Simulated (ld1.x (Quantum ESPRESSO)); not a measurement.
PBE RRKJ dataset for curium (Cm), fully relativistic all-electron reference.

The input file (ld1.x (Quantum ESPRESSO) 7.5):

```
&input
   title='Cm', zed=96., rel=2, dft='PBE', iswitch=3,
   config='[Rn] 5f7 6d1 7s1.75 7p0', rel_dist='average',
   nld=7, rlderiv=4.05, eminld=-6.0, emaxld=5.0, deld=0.02
 /
 &inputp
   pseudotype=2, tm=.false., rho0=0.001, lloc=-1, rcloc=2.05,
   nlcc=.true.,
   file_pseudopw='Cm.UPF', file_wfcaegen='ae.wfc', file_wfcncgen='nc.wfc', file_beta='beta', file_chi='chi'
 /
4
6S  1  0   2.00   0.00  1.95  1.95  0.0
6P  2  1   6.00   0.00  2.15  2.15  0.0
6D  3  2   1.00   0.00  3.75  3.75  0.0
5F  4  3   7.00   0.00  1.45  1.45  0.0
 &test
   configts(1)='5f7 6s2 6p6 6d1 7s1.75 7p0'
 /
```

Command:

```bash
ld1.x < Cm.in > Cm.out
```

The program printed (shortened: banner, matrices, multipoles, cross overlaps and the repeated all-electron block are left out):

```
Program LD1 v.7.5
 classical turning point too close to mesh           5           3           3
 classical turning point too close to mesh           5           3          -4
     --------------------------- All-electron run ----------------------------

     Cm
     dirac relativistic calculation

     atomic number is 96.00
     dft =PBE   lsd =0 sic =0 latt =0  beta=0.20 tr2=1.0E-14
     Exchange-correlation= PBE
                           (   1   4   3   4   0   0   0)
     mesh =1295 r(mesh) = 100.54967 a.u. xmin = -7.00 dx = 0.01250
     1 Ry =  13.60569312 eV, c = 137.03599908

     n l j   nl                  e(Ry)          e(Ha)          e(eV)
     Spin orbit split results
     1 0 0.5 1S 1( 2.00)     -9455.1822     -4727.5911   -128644.3076
     2 0 0.5 2S 1( 2.00)     -1795.1030      -897.5515    -24423.6211
     2 1 0.5 2P 1( 2.00)     -1732.5312      -866.2656    -23572.2880
     2 1 1.5 2P 1( 4.00)     -1383.8084      -691.9042    -18827.6729
     3 0 0.5 3S 1( 2.00)      -459.5470      -229.7735     -6252.4552
     3 1 0.5 3P 1( 2.00)      -431.2499      -215.6250     -5867.4538
     3 1 1.5 3P 1( 4.00)      -349.9875      -174.9937     -4761.8220
     4 0 0.5 4S 1( 2.00)      -120.2633       -60.1316     -1636.2655
     4 1 0.5 4P 1( 2.00)      -107.3819       -53.6909     -1461.0048
     4 1 1.5 4P 1( 4.00)       -85.7406       -42.8703     -1166.5600
     3 2 1.5 3D 1( 4.00)      -306.2429      -153.1215     -4166.6472
     3 2 2.5 3D 1( 6.00)      -290.1876      -145.0938     -3948.2029
     5 0 0.5 5S 1( 2.00)       -27.4781       -13.7390      -373.8584
     5 1 0.5 5P 1( 2.00)       -22.3246       -11.1623      -303.7421
     5 1 1.5 5P 1( 4.00)       -16.9368        -8.4684      -230.4372
     4 2 1.5 4D 1( 4.00)       -65.5651       -32.7825      -892.0580
     4 2 2.5 4D 1( 6.00)       -61.6495       -30.8247      -838.7836
     6 0 0.5 6S 1( 2.00)        -4.2046        -2.1023       -57.2060
     5 2 1.5 5D 1( 4.00)        -9.4400        -4.7200      -128.4372
     5 2 2.5 5D 1( 6.00)        -8.6359        -4.3179      -117.4974
     4 3 2.5 4F 1( 6.00)       -35.0868       -17.5434      -477.3805
     4 3 3.5 4F 1( 8.00)       -34.0296       -17.0148      -462.9967
     6 1 0.5 6P 1( 2.00)        -2.6829        -1.3415       -36.5027
     6 1 1.5 6P 1( 4.00)        -1.8104        -0.9052       -24.6318
     5 3 2.5 5F 1( 3.00)        -0.6541        -0.3270        -8.8989
     5 3 3.5 5F 1( 4.00)        -0.5515        -0.2758        -7.5038
     6 2 1.5 6D 1( 0.40)        -0.2755        -0.1378        -3.7489
     6 2 2.5 6D 1( 0.60)        -0.2312        -0.1156        -3.1458
     7 0 0.5 7S 1( 1.75)        -0.4266        -0.2133        -5.8037
     7 1 0.5 7P 1( 0.00)        -0.2001        -0.1000        -2.7222
     7 1 1.5 7P 1( 0.00)        -0.1438        -0.0719        -1.9565
     Averaged results
     1 0     1S 1( 2.00)     -9455.1822     -4727.5911   -128644.3076
     2 0     2S 1( 2.00)     -1795.1030      -897.5515    -24423.6211
     2 1     2P 1( 6.00)     -1500.0494      -750.0247    -20409.2113
     3 0     3S 1( 2.00)      -459.5470      -229.7735     -6252.4552
     3 1     3P 1( 6.00)      -377.0749      -188.5375     -5130.3659
     4 0     4S 1( 2.00)      -120.2633       -60.1316     -1636.2655
     4 1     4P 1( 6.00)       -92.9543       -46.4772     -1264.7083
     3 2     3D 1(10.00)      -296.6097      -148.3049     -4035.5806
     5 0     5S 1( 2.00)       -27.4781       -13.7390      -373.8584
     5 1     5P 1( 6.00)       -18.7328        -9.3664      -254.8721
     4 2     4D 1(10.00)       -63.2157       -31.6078      -860.0934
     6 0     6S 1( 2.00)        -4.2046        -2.1023       -57.2060
     5 2     5D 1(10.00)        -8.9575        -4.4788      -121.8733
     4 3     4F 1(14.00)       -34.4827       -17.2414      -469.1612
     6 1     6P 1( 6.00)        -2.1012        -1.0506       -28.5888
     5 3     5F 1( 7.00)        -0.5955        -0.2977        -8.1017
     6 2     6D 1( 1.00)        -0.2489        -0.1245        -3.3870
     7 0     7S 1( 1.75)        -0.4266        -0.2133        -5.8037
     7 1     7P 1( 0.00)        -0.1626        -0.0813        -2.2117

     final scf error:  6.8E-15 reached in  40 iterations

     Etot =  -62732.686133 Ry,  -31366.343067 Ha, -853521.676313 eV

     Ekin =   79008.972813 Ry,   39504.486406 Ha, 1074971.838056 eV
     Encl = -163912.996393 Ry,  -81956.498197 Ha,-2230149.927795 eV
     Eh   =   23208.357851 Ry,   11604.178926 Ha,  315765.794815 eV
     Exc  =   -1037.020405 Ry,    -518.510202 Ha,  -14109.381389 eV

     normalization and overlap integrals

     s(1S/1S) =  1.000000  <r> =   0.0128  <r2> =    0.0002  r(max) =   0.0075
     s(2S/2S) =  1.000000  <r> =   0.0528  <r2> =    0.0034  r(max) =   0.0450
     s(2P/2P) =  1.000000  <r> =   0.0425  <r2> =    0.0023  r(max) =   0.0325
     s(2P/2P) =  1.000000  <r> =   0.0533  <r2> =    0.0035  r(max) =   0.0417
     s(3S/3S) =  1.000000  <r> =   0.1378  <r2> =    0.0219  r(max) =   0.1285
     s(3P/3P) =  1.000000  <r> =   0.1292  <r2> =    0.0196  r(max) =   0.1192
     s(3P/3P) =  1.000000  <r> =   0.1486  <r2> =    0.0257  r(max) =   0.1368
     s(4S/4S) =  1.000000  <r> =   0.2984  <r2> =    0.1007  r(max) =   0.2860
     s(4P/4P) =  1.000000  <r> =   0.2961  <r2> =    0.1000  r(max) =   0.2824
     s(4P/4P) =  1.000000  <r> =   0.3337  <r2> =    0.1265  r(max) =   0.3161
     s(3D/3D) =  1.000000  <r> =   0.1278  <r2> =    0.0192  r(max) =   0.1052
     s(3D/3D) =  1.000000  <r> =   0.1334  <r2> =    0.0208  r(max) =   0.1106
     s(5S/5S) =  1.000000  <r> =   0.6135  <r2> =    0.4210  r(max) =   0.5831
     s(5P/5P) =  1.000000  <r> =   0.6351  <r2> =    0.4531  r(max) =   0.5979
     s(5P/5P) =  1.000000  <r> =   0.7148  <r2> =    0.5735  r(max) =   0.6691
     s(4D/4D) =  1.000000  <r> =   0.3287  <r2> =    0.1245  r(max) =   0.3044
     s(4D/4D) =  1.000000  <r> =   0.3397  <r2> =    0.1327  r(max) =   0.3121
     s(6S/6S) =  1.000000  <r> =   1.3467  <r2> =    2.0269  r(max) =   1.2345
     s(5D/5D) =  1.000000  <r> =   0.7895  <r2> =    0.7078  r(max) =   0.7212
     s(5D/5D) =  1.000000  <r> =   0.8171  <r2> =    0.7581  r(max) =   0.7395
     s(4F/4F) =  1.000000  <r> =   0.3250  <r2> =    0.1232  r(max) =   0.2653
     s(4F/4F) =  1.000000  <r> =   0.3303  <r2> =    0.1271  r(max) =   0.2686
     s(6P/6P) =  1.000000  <r> =   1.5017  <r2> =    2.5379  r(max) =   1.3474
     s(6P/6P) =  1.000000  <r> =   1.7573  <r2> =    3.4854  r(max) =   1.5460
     s(5F/5F) =  1.000000  <r> =   1.2136  <r2> =    1.8166  r(max) =   0.9145
     s(5F/5F) =  1.000000  <r> =   1.2546  <r2> =    1.9564  r(max) =   0.9260
     s(6D/6D) =  1.000000  <r> =   2.9484  <r2> =   10.4601  r(max) =   2.1666
     s(6D/6D) =  1.000000  <r> =   3.1868  <r2> =   12.2777  r(max) =   2.3063
     s(7S/7S) =  1.000000  <r> =   3.7498  <r2> =   15.8904  r(max) =   3.2322
     s(7P/7P) =  1.000000  <r> =   4.9059  <r2> =   27.5133  r(max) =   4.0477
     s(7P/7P) =  1.000000  <r> =   5.8091  <r2> =   38.5068  r(max) =   4.8218

     ------------------------ End of All-electron run ------------------------

     --------------------- Generating NC pseudopotential ---------------------

      Generating local potential from pseudized AE potential:
      Matching radius rcloc =   2.0500

      Local pseudo, rcloc= 2.035 Estimated cut-off energy=     6.06 Ry

      Computing core charge for nlcc:

       r > 0.95 : true rho core
       r < 0.95 : rho core = a sin(br)/r    a=  36.67  b=   2.77

      Integrated core pseudo-charge :  18.65

     Fully relativistic calculation: |psi|^2

     Wfc 6S LC norm =  0.99964761 SC norm =  0.00035239 missing  0.00000000

     Wfc 6P LC norm =  0.99971848 SC norm =  0.00028151 missing  0.00000000

     Wfc 6P LC norm =  0.99979513 SC norm =  0.00020484 missing  0.00000003

     Wfc 6D LC norm =  0.99992822 SC norm =  0.00007176 missing  0.00000002

     Wfc 6D LC norm =  0.99993907 SC norm =  0.00005930 missing  0.00000163

     Wfc 5F LC norm =  0.99957957 SC norm =  0.00042043 missing  0.00000000

     Wfc 5F LC norm =  0.99960080 SC norm =  0.00039916 missing  0.00000004

      Wfc   6S  rcut= 1.936  Estimated cut-off energy=       14.45 Ry
      Using 4 Bessel functions for this wfc, rho(0) = 0.001
      This function has    0 nodes for 0 < r <    1.936

      Wfc   6P  rcut= 2.140  Estimated cut-off energy=       40.09 Ry
      This function has    0 nodes for 0 < r <    2.140

      Wfc   6P  rcut= 2.140  Estimated cut-off energy=       39.40 Ry
      This function has    0 nodes for 0 < r <    2.140

      Wfc   6D  rcut= 3.709  Estimated cut-off energy=       17.08 Ry
      This function has    0 nodes for 0 < r <    3.709

      Wfc   6D  rcut= 3.709  Estimated cut-off energy=       17.02 Ry
      This function has    0 nodes for 0 < r <    3.709

      Wfc   5F  rcut= 1.434  Estimated cut-off energy=      144.12 Ry
      This function has    0 nodes for 0 < r <    1.434

      Wfc   5F  rcut= 1.434  Estimated cut-off energy=      143.96 Ry
      This function has    0 nodes for 0 < r <    1.434

     ------------------- End of pseudopotential generation -------------------

 classical turning point too close to mesh           5           3           3
 classical turning point too close to mesh           5           3          -4
     Computing logarithmic derivative in   4.07317
     Computing logarithmic derivative in   4.07317
     Computing the partial wave expansion
     R is outside the sphere for l=    0 j= 0.50
     R is outside the sphere for l=    1 j= 0.50
     R is outside the sphere for l=    1 j= 1.50
     R is outside the sphere for l=    2 j= 1.50
     R is outside the sphere for l=    2 j= 2.50
     R is outside the sphere for l=    3 j= 2.50
     R is outside the sphere for l=    3 j= 3.50

     ---------------------- Testing the pseudopotential ----------------------

     Cm
     dirac relativistic calculation

     atomic number is 96.00   valence charge is 18.00
     dft =PBE   lsd =0 sic =0 latt =0  beta=0.20 tr2=1.0E-14
     mesh =1295 r(mesh) = 100.54967 xmin = -7.00 dx = 0.01250

     n l  j  nl             e AE (Ry)       e PS (Ry)    De AE-PS (Ry)
     4 3 2.5 5F   1( 3.00)       -0.65406       -0.65406       -0.00000
     4 3 3.5 5F   1( 4.00)       -0.55152       -0.55152        0.00000
     1 0 0.5 6S   1( 2.00)       -4.20456       -4.20456       -0.00000
     2 1 0.5 6P   1( 2.00)       -2.68290       -2.68290       -0.00000
     2 1 1.5 6P   1( 4.00)       -1.81041       -1.81041        0.00000
     3 2 1.5 6D   1( 0.40)       -0.27554       -0.27554        0.00000
     3 2 2.5 6D   1( 0.60)       -0.23121       -0.23121        0.00000
     2 0 0.5 7S   1( 1.75)       -0.42657       -0.42103       -0.00554  !
     3 1 0.5 7P   1( 0.00)       -0.20008       -0.20124        0.00116
     3 1 1.5 7P   1( 0.00)       -0.14380       -0.14466        0.00086

     eps = 9.1E-15  iter = 18

     Etot =  -62732.686133 Ry,  -31366.343067 Ha, -853521.676313 eV
     Etotps =  -232.354529 Ry,    -116.177264 Ha,   -3161.344412 eV

     Ekin =     118.029227 Ry,      59.014613 Ha,    1605.869441 eV
     Encl =    -412.048424 Ry,    -206.024212 Ha,   -5606.204407 eV
     Ehrt =     169.906680 Ry,      84.953340 Ha,    2311.698149 eV
     Ecxc =     -67.370952 Ry,     -33.685476 Ha,    -916.628500 eV
     (Ecc =     -40.108275 Ry,     -20.054138 Ha,    -545.700881 eV)
     Epseu=     -40.871060 Ry,     -20.435530 Ha,    -556.079095 eV

     ---------------------- End of pseudopotential test ----------------------
```

A Bessel basis up to 400 Ry misses an occupied level by 0.08 Ry, so cutoffs and ghosts were not judged. ld1.x takes every shell without a wave as core, so the model core holds the 7s electrons as well and exchange and correlation see them twice. This cancels in the reference configuration, but the file is broken for other ones, and its errors say nothing about a proper core correction.

Generation and configuration tests took about 7.3 s on one core of a shared server CPU.
